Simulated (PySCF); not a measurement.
Al(F)(Me)2(SH2) (C2H8AlFS), SMILES S.[F][Al]([CH3])[CH3] (of its parts, which are bonded in the computed structure), neutral, multiplicity 1. Atoms are numbered in the order given.

```xyz
13

Al     0.6402     0.2549    -0.0038
F      1.1610    -0.8372    -1.1924
C      1.1406    -0.1850     1.8367
H      1.0924    -1.2696     2.0363
H      0.4958     0.3221     2.5758
H      2.1770     0.1295     2.0532
C      0.2350     2.0640    -0.6317
H     -0.4227     2.6108     0.0665
H     -0.2525     2.0633    -1.6221
H      1.1562     2.6644    -0.7344
S     -1.7518    -0.6804     0.0244
H     -1.8732    -0.7174    -1.3176
H     -1.3686    -1.9705     0.1024
```

The structure is a stationary point at ωB97X-D3(BJ)/def2-SVP. The structure was generated by enumeration; whether it is a known compound was not checked.

These are ωB97X-D3(BJ)/def2-SVP (PySCF) values and carry that method's errors.

Frequencies are harmonic and unscaled.

```
mode  ν (cm⁻¹)  IR (km/mol)  Raman (Å⁴/amu)  depolarisation  moving atoms (share of kinetic energy)
----  --------  -----------  --------------  --------------  --------------------------------------
1           37         19.8             0.7            0.75                                  H 95 %
2          100          0.8             0.1            0.75                  C 41 %, H 27 %, S 24 %
3          102          4.0             0.1            0.75          F 34 %, C 24 %, S 19 %, H 19 %
4          108          0.5             0.0               –                                  H 99 %
5          113          0.0             0.0               –                                  H 96 %
6          164          4.5             1.1            0.71         H 37 %, C 37 %, Al 15 %, F 11 %
7          178          5.8             0.8            0.34          S 48 %, F 22 %, H 17 %, C 14 %
8          216         17.2             1.0            0.75         F 44 %, C 21 %, H 20 %, Al 15 %
9          251         69.3             0.4            0.47                 Al 61 %, S 18 %, H 15 %
10         436         15.9             6.6            0.68                                  H 87 %
11         448          0.1            11.6            0.75                                  H 94 %
12         556          8.9            17.0            0.06                  C 63 %, H 21 %, F 12 %
13         604          1.1             1.9            0.75                          H 73 %, C 25 %
14         623          3.4             0.7            0.75                          H 78 %, C 21 %
15         688        140.6             0.5            0.75                          H 66 %, C 21 %
16         700         59.2             1.7            0.70                  H 65 %, C 21 %, F 11 %
17         727        133.8             0.9            0.75                 Al 47 %, C 28 %, H 25 %
18         845        152.8             0.1            0.40                 Al 48 %, F 37 %, H 10 %
19        1195          0.2            18.3            0.71                                  H 97 %
20        1234         20.6             1.2            0.09                          H 79 %, C 21 %
21        1235         62.4             0.4            0.74                          H 77 %, C 23 %
22        1437          0.7            15.5            0.75                                  H 95 %
23        1442          0.6             4.7            0.75                                  H 95 %
24        1444          1.8            15.9            0.73                                  H 95 %
25        1447          4.4            11.3            0.74                                  H 96 %
26        2757         11.5           122.4            0.11                                  H 97 %
27        2775          6.8            84.9            0.75                                  H 97 %
28        3046         10.6             2.4            0.63                                  H 97 %
29        3047          2.0           249.4            0.00                                  H 97 %
30        3138          0.1            54.1            0.75                           H 91 %, C 9 %
31        3139         23.5           143.7            0.73                           H 91 %, C 9 %
32        3143          8.2            67.3            0.75                           H 91 %, C 9 %
33        3143         21.6            96.2            0.74                           H 91 %, C 9 %
```
